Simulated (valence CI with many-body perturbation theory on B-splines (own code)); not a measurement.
**Missing levels of Og CVI**

Method: configuration interaction combined with many-body perturbation theory (CI+MBPT): three valence electrons over a frozen Dirac-Fock core [Ne], a basis of 11 s, 11 p, 10 d, 8 f, 5 g, 2 h functions for each j, with the one-electron correlation potential Σ1, the two-electron term Σ2, the three-electron term Σ3, Breit, model QED; selected CI, second order for the rest, scaled by the run's own slope (own B-spline code, finite nucleus).

No measured spectrum was set against this ion. As an estimate, large intervals hold to a few tenths of a per cent, small ones and those within an open d or f shell to about a per cent. The start configuration was taken from a lighter ion of the sequence.

```csv
Level,E (eV)
(3s^2 3p1/2) J=1/2,0.0
(3s 3p1/2^2) J=1/2,323.1
(3s^2 3p3/2) J=3/2,4128.3
(3s 3p1/2 3p3/2) J=3/2 [a],4387.6
(3s 3p1/2 3p3/2) J=5/2,?
(3s 3p1/2 3p3/2) J=3/2 [b],?
(3s 3p1/2 3p3/2) J=1/2,4476.3
(3s^2 3d3/2) J=3/2,4559.8
(3s 3p1/2 3d3/2) J=3/2 [a],?
(3p1/2^2 3p3/2) J=3/2,4787.6
(3s 3p1/2 3d3/2) J=5/2,?
(3s 3p1/2 3d3/2) J=1/2,4860.3
(3s 3p1/2 3d3/2) J=3/2 [b],?
(3p1/2^2 3d3/2) J=3/2,?
(3s^2 3d5/2) J=5/2,5233.4
(3s 3p1/2 3d5/2) J=5/2 [a],5498.0
(3s 3p1/2 3d5/2) J=7/2,5527.6
(3s 3p1/2 3d5/2) J=5/2 [b],5548.7
(3s 3p1/2 3d5/2) J=3/2,5552.6
(3p1/2^2 3d5/2) J=5/2,5887.7
```

Levels are named by their leading jj configuration (3d3/2^4 stands for four electrons in 3d with j = 3/2), which in mixed levels can hold well under half, so a name can repeat and another be missing. Letters in brackets count levels of one name in rising energy.

Q: The levels stand in rising order. What does the calculation give for the missing energies?

A: (3s 3p1/2 3p3/2) J=5/2 4421.2; (3s 3p1/2 3p3/2) J=3/2 [b] 4453.9; (3s 3p1/2 3d3/2) J=3/2 [a] 4759.3; (3s 3p1/2 3d3/2) J=5/2 4800.9; (3s 3p1/2 3d3/2) J=3/2 [b] 4882.2; (3p1/2^2 3d3/2) J=3/2 5158.5.

A run of the calculation behind this took 80 s of wall time on one thread of Arm Neoverse V1. The host was shared with other jobs.
